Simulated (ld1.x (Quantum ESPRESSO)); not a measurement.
What one change does to a pseudopotential (astatine, TM)

astatine (At), norm-conserving Troullier–Martins (Kleinman–Bylander form), made with ld1.x (Quantum ESPRESSO) 7.5 (PBE, scalar-relativistic). Core [Xe] 4f14, reference 5d10 6s2 6p5. Waves: 6s (bound): rc 1.30 bohr; 5d (bound): rc 1.90 bohr; 6p (bound): rc 1.65 bohr. Local part: the p channel. Core correction: a·sin(br)/r model core, default radius (core density twice the valence density).

Change: core correction a·sin(br)/r model core inside 1.30 bohr.

Cutoffs: the cutoffs (Ry, on a coarse ladder) from which the occupation-weighted sum of valence levels, in a spherical-Bessel basis at the reference potential, stays within 10 and 1 mRy of its value at 400 Ry; they do not see the model core or the augmentation charge, which bear on the density cutoff. Errors are all-electron minus pseudo energies relative to the spin-unpolarised reference configuration.

Q: What does the change do?

A: The potential gets neither clearly harder nor softer (140 Ry and 230 Ry → 140 Ry and 230 Ry); both files keep a bound ghost (s); of the 7 tests that both files solve, the error grows in 2 and shrinks in 2 by more than 15 % and 0.3 meV (median size 8.6 → 8.8 meV). The default core radius of the base comes out at 0.78 bohr. A wider model core is smoother and lowers the density cutoff, which this test does not measure.

```csv
quantity,base,changed
"cutoff, loose",140 Ry,140 Ry
"cutoff, tight",230 Ry,230 Ry
bound ghosts,s,s
"error for 5d10 6s2 6p4, meV [ΔE 10.48 eV]",+0.1,+0.1
"error for 5d10 6s2 6p3, meV [ΔE 29.19 eV]",+8.6,+8.8
"error for 5d10 6s2 6p2, meV [ΔE 56.81 eV]",+19,+20
"error for 5d10 6s1 6p5, meV [ΔE 24.02 eV]",0.0,+11
"error for 5d9 6s2 6p6, meV [ΔE 34.75 eV]",-62,-49
"error for 5d10 6s2 6p1, meV [ΔE 93.93 eV]",+2.0,+3.4
"error for 5d10 6s1 6p6, meV [ΔE 12.87 eV]",-17,-5.6
s: phases at 2.04 bohr within 0.05 rad from the reference energy up to (Ry; the scan ends near 5),5.0,5.0
p: phases at 2.04 bohr within 0.05 rad from the reference energy up to (Ry; the scan ends near 5),0.5,0.5
d: phases at 2.04 bohr within 0.05 rad from the reference energy up to (Ry; the scan ends near 5),0.2,0.2
```

 A true bound ghost makes a file unfit for plane-wave use even where its test errors are small: the radial tests pick states by their node count and pass the ghost by.

Time and hardware: of two timed runs behind this, the shorter took 1.5 s of wall time and the longer 1.6 s, on one thread (processor not recorded).
